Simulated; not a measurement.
Reactions of `[CH3][Ga]([CH3])[CH]=O`.

Program: an electronic-structure code. Geometries: PBE0-D4/def2-TZVP. ΔE: electronic, gas phase. CBS: MP2 limit from def2 TZ/QZ plus the TZ coupled-cluster correction, frozen cores. This one scheme is used for every species, atoms too. DFT in def2-TZVPP. No spin–orbit coupling; open shells (•) take unrestricted orbitals. Spin–orbit coupling would lower the free atoms: a little for C, O; clearly for Ga. def2 core potentials past Kr. For Ga, Ge, Se, Sn outer-core shells are correlated without core-valence functions, so the limit isn't a true one: a few kJ/mol of doubt a bond, and 10 to 20 or more in all where bonds break to atoms. Scalar relativity is left out up to krypton. Each species was taken in one conformer, which may not be the lowest.

```json
{"reaction": "`[CH3][Ga]([CH3])[CH]=O` + `[CH3][Ga]([CH3])[OH]` → `[CH3][Ga]([CH3])[O][Ga]([CH3])[CH3]` + `C=O`", "r2SCAN-D4 (kcal/mol)": "-22.7", "ωB97M-V (kcal/mol)": "-22.5", "B2PLYP (kcal/mol)": "-23.9"}
{"reaction": "`[CH3][Ga]([CH3])[CH]=O` + H₂ → `[CH3][GaH][CH3]` + `C=O`", "r2SCAN-D4 (kcal/mol)": "-7.6", "ωB97M-V (kcal/mol)": "-9.3", "B2PLYP (kcal/mol)": "-9.6"}
{"reaction": "`[CH3][Ga]([CH3])[CH]=O` + `[SH][Sn][Cl]` → `C[S][Sn][Cl]` + `[CH3][GaH][CH]=O`", "r2SCAN-D4 (kcal/mol)": "11.3", "ωB97M-V (kcal/mol)": "11.9", "B2PLYP (kcal/mol)": "11.7"}
{"reaction": "`[CH3][Ga]([CH3])[CH]=O` + `N#[C][GaH][F]` → `[CH3][Ga]([CH3])[C]#N` + `O=[CH][GaH][F]`", "r2SCAN-D4 (kcal/mol)": "-5.6", "ωB97M-V (kcal/mol)": "-5.9", "B2PLYP (kcal/mol)": "-5.7"}
{"reaction": "`[CH3][Ga]([CH3])[CH]=O` + H₂O → `[CH3][Ga]([CH3])[OH]` + `C=O`", "r2SCAN-D4 (kcal/mol)": "-22.8", "ωB97M-V (kcal/mol)": "-22.6", "B2PLYP (kcal/mol)": "-24.1"}
{"reaction": "`[CH3][Ga]([CH3])[CH]=O` + `[GeH3][SeH]` → `O=C[Se][GeH3]` + `[CH3][GaH][CH3]`", "r2SCAN-D4 (kcal/mol)": "-9.9", "ωB97M-V (kcal/mol)": "-6.9", "B2PLYP (kcal/mol)": "-7.6"}
{"reaction": "`[CH3][Ga]([CH3])[CH]=O` + `FCS` → `CSCF` + `[CH3][GaH][CH]=O`", "r2SCAN-D4 (kcal/mol)": "8.2", "ωB97M-V (kcal/mol)": "8.3", "B2PLYP (kcal/mol)": "8.8"}
{"reaction": "`[CH3][Ga]([CH3])[CH]=O` → `C/C(O)=[CH]/[GaH2]`", "r2SCAN-D4 (kcal/mol)": "0.6", "ωB97M-V (kcal/mol)": "1.8", "B2PLYP (kcal/mol)": "3.6"}
{"reaction": "`[CH3][Ga]([CH3])[CH]=O` + `[F][SnH]([SH])[Cl]` → `C[S][SnH]([F])[Cl]` + `[CH3][GaH][CH]=O`", "r2SCAN-D4 (kcal/mol)": "10.5", "ωB97M-V (kcal/mol)": "10.6", "B2PLYP (kcal/mol)": "11.1"}
{"reaction": "`[CH3][Ga]([CH3])[CH]=O` → 3 C• + Ga• + 7 H• + O•", "r2SCAN-D4 (kcal/mol)": "1064.1", "ωB97M-V (kcal/mol)": "1060.4", "B2PLYP (kcal/mol)": "1049.5"}
```

Q: Give the CCSD(T)/CBS values in the same order. (An estimate is asked.)

A: The calculation gave: -24.1, -8.5, 12.3, -5.3, -22.6, -6.6, 9.4, 3.3, 11.3, 1061.6 kcal/mol.

Largest T1 diagnostic: 0.016, for `O=[CH][GaH][F]`.

Wall times of runs on species here (2 to 19 atoms): PBE0-D4/def2-TZVPP single point (20 runs), 0.05 to 7.5 s each on 2 to 5 threads, plus one NVIDIA H100 GPU for one of the runs; B97M-V/def2-TZVPP single point (17 runs), 0.15 to 18 s each on 2 to 5 threads, plus one NVIDIA H100 GPU for one of the runs; PBE0-D4/def2-TZVP relaxation (20 runs), 0.15 s to 4.9 min each on 2 to 5 threads, plus one NVIDIA H100 GPU for 2 of the runs; PBE0-D4/def2-TZVP vibrational analysis (15 runs), 0.15 s to 3.1 min each on 2 to 4 threads, plus one NVIDIA H100 GPU for one of the runs. They ran on various AMD EPYC, Arm Neoverse and Intel Xeon processors (where recorded). Some hosts and some GPUs were shared, so the times are rough. The program was a development build.
